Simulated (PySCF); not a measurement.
## Frontier levels across methods

Compound: benzylamine, C₇H₉N.
Numbering: `[NH2:1][CH2:2][c:3]1[cH:4][cH:5][cH:6][cH:7][cH:8]1` (hydrogens: H9, H10 on N1; H11, H12 on C2; H13 on C4; H14 on C5; H15 on C6; H16 on C7; H17 on C8)

Structure used (PBE0-D3(BJ)/def2-SVP), in Å, numbered top down from 1:
```xyz
17
C7H9N angstrom
N      2.753   -0.123    0.455
C      1.836    0.905   -0.012
C      0.389    0.479   -0.103
C     -0.113   -0.114   -1.268
C     -1.426   -0.577   -1.329
C     -2.263   -0.450   -0.220
C     -1.779    0.142    0.945
C     -0.464    0.602    0.999
H      2.694   -0.936   -0.157
H      2.455   -0.454    1.372
H      2.179    1.250   -1.001
H      1.920    1.774    0.661
H      0.537   -0.210   -2.143
H     -1.801   -1.033   -2.248
H     -3.294   -0.809   -0.267
H     -2.431    0.252    1.815
H     -0.092    1.073    1.915
```

Basis pcSseg-1 throughout (PySCF), one geometry. Geometry: PBE0-D3(BJ)/def2-SVP, one conformer, isolated molecule.

How do the orbital energies, the gap and the dipole change with the method?

```csv
method,kind,HOMO (eV),LUMO (eV),gap (eV),μ (D),SCF cycles
BLYP,GGA,-5.20,-1.04,4.16,1.17,14
PBE,GGA,-5.35,-1.21,4.14,1.17,13
B97-D,GGA,-5.36,-1.10,4.26,1.17,14
KT3,GGA,-5.48,-1.12,4.37,1.11,13
B3LYP,global hybrid,-6.48,-0.49,6.00,1.27,13
B97-2,global hybrid,-6.48,-0.34,6.14,1.26,13
PBE0,global hybrid,-6.74,-0.31,6.43,1.28,14
mPW1PW91,global hybrid,-6.78,-0.33,6.45,1.28,13
HF,Hartree–Fock,-9.02,3.30,12.32,1.43,12
```

The HOMO spans 3.82 eV, from BLYP down to HF, and the gap runs from 4.14 eV (PBE) to 12.32 eV (HF). Over the methods BLYP (0 %), PBE (0 %), B97-D (0 %), KT3 (0 %), B3LYP (20 %), B97-2 (21 %), PBE0 (25 %), mPW1PW91 (25 %), HF (100 %), a straight line through the gap against the share of exact exchange rises by 0.81 eV for each 10 % (correlation coefficient 0.999). The dipole ranges from 1.11 D (KT3) to 1.43 D (HF). This basis has no diffuse functions.

The vertical ΔSCF ionisation energy at wB97X-D/def2-SVPD is 8.82 eV; −ε(HOMO) comes closest to it with HF (9.02 eV).

Cost: 9 timed runs behind this (inputs of 17 atoms) took 9.5 s to 2.5 min of wall time each (median 19 s), on one thread (processor not recorded). For example: HF/pcSseg-1 NMR shielding, 9.5 s; B3LYP/pcSseg-1 NMR shielding, 18 s; B97-2/pcSseg-1 NMR shielding, 18 s; PBE/pcSseg-1 NMR shielding, 28 s; B97-D/pcSseg-1 NMR shielding, 30 s; TDDFT wB97X-D/def2-SVPD, 2.5 min. This isn't a like-for-like benchmark.
